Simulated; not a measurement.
Ionisation ladder of samarium, from Sm18+ to Sm30+. Each ion is in the ground configuration listed by NIST, and IE = E(next ion) - E(this ion). Method: scalar-relativistic Kohn-Sham, r2SCAN, spin-polarised, spherical densities, finite nucleus; open shells are filled with parallel spins first (spin-orbit coupling, left out, can overturn this in heavy ions); meta-GGA in the generalised Kohn-Sham scheme; Fermi nuclear charge, rms radius 5.0819 fm; computed with a radial shooting solver on a logarithmic mesh with Libxc functionals.

species,configuration,"IE, Delta-SCF (eV)",<r> HOMO (bohr),"IE, NIST (eV)",kind,error (eV)
Sm18+,[Kr] 4d8,546.44,0.606,543,theory,+3.4
Sm19+,[Kr] 4d7,581.49,0.599,581,theory,+0.5
Sm20+,[Kr] 4d6,616.86,0.592,617,theory,-0.1
Sm21+,[Kr] 4d5,666.42,0.584,658,theory,+8.4
Sm22+,[Kr] 4d4,704.06,0.578,702,theory,+2.1
Sm23+,[Kr] 4d3,742.11,0.571,742,theory,+0.1
Sm24+,[Kr] 4d2,780.50,0.565,782,theory,-1.5
Sm25+,[Kr] 4d1,819.18,0.559,822,theory,-2.8
Sm26+,[Kr],989.62,0.546,976,theory,+13.6
Sm27+,[Ar] 3d10 4s2 4p5,1028.8,0.541,1016,theory,+12.8
Sm28+,[Ar] 3d10 4s2 4p4,1067.0,0.537,1060,theory,+7.0
Sm29+,[Ar] 3d10 4s2 4p3,1121.7,0.533,1103,theory,+18.7
Sm30+,[Ar] 3d10 4s2 4p2,1162.3,0.529,1180,theory,-17.7

Reference values: NIST Atomic Spectra Database (exp. = measured, semi-emp. = semi-empirical, theory = theoretical value adopted there). The ionisation energy per charge of the ion left behind rises most, in proportion, at Sm26+ ([Kr]), from 31.507 to 36.653 eV. Open shells are spherical and high-spin; term and fine-structure splittings are not resolved. Spin-orbit splitting is averaged out at the scalar-relativistic level.

Cost: 14 timed runs behind this took 0.15 to 5.6 s of wall time each (median 0.18 s), on one thread (processor not recorded).
